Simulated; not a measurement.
Correlation energies from several functionals, in hartree. Species: Mo [Kr] 4d5 5s1; Tm41+ [Ar] 3d10. All-electron calculation, non-relativistic Kohn-Sham, LDA (Slater exchange, Perdew-Wang correlation), spin-polarised, spherical densities, point nucleus. Program: a radial shooting solver on a logarithmic mesh with Libxc functionals. Every spin shell is full or empty, so the densities are truly spherical. Functionals are evaluated on that one density, not self-consistently.

functional	Mo	Tm41+
PW92	-3.8147	-3.5380
PZ	-3.8074	-3.5498
Wigner	-2.0736	-1.5587
Chachiyo	-3.7587	-3.5155
PBE	-2.0798	-1.6467
PBEsol	-2.3681	-1.8939
P86	-2.3611	-2.1325
PW91	-2.2538	-1.8675
AM05	-3.5420	-3.2919
OP (B88)	-1.9302	-1.5711
TPSS	-2.0763	-1.6503
revTPSS	-2.1039	-1.6616
r2SCAN	-2.1045	-1.6383
B95	-2.5035	-2.3322
Tao-Mo	-1.9967	-1.5888

Run times: of two timed runs behind this, the shorter took 0.22 s of wall time and the longer 0.33 s, on one thread (processor not recorded).
